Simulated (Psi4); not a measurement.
HN$_{2}$, charge +1, singlet, geometry from GFN2-xTB.

Input for Psi4:
```
memory 2 GB

molecule {
1 1
  N    -0.00000000   -0.00000000   -0.64481385
  N     0.00000000    0.00000000    0.43538188
  H     0.00000000    0.00000000    1.46602381
}

set basis def2-svpd
set scf_type pk
set puream true
set d_convergence 1e-8
set dft_radial_points 99
set dft_spherical_points 590

energy('r2scan')
print_variables()
```

**Question.** Give the nuclear repulsion energy at the level R2SCAN/def2-SVPD (Psi4 1.11).

**Answer.** 29.3536 Eh

**Question.** Estimate the total energy that R2SCAN/def2-SVPD returns for this input.

**Answer.** -109.5758 Eh

**Question.** Give the number of basis functions at the level R2SCAN/def2-SVPD.

**Answer.** 48
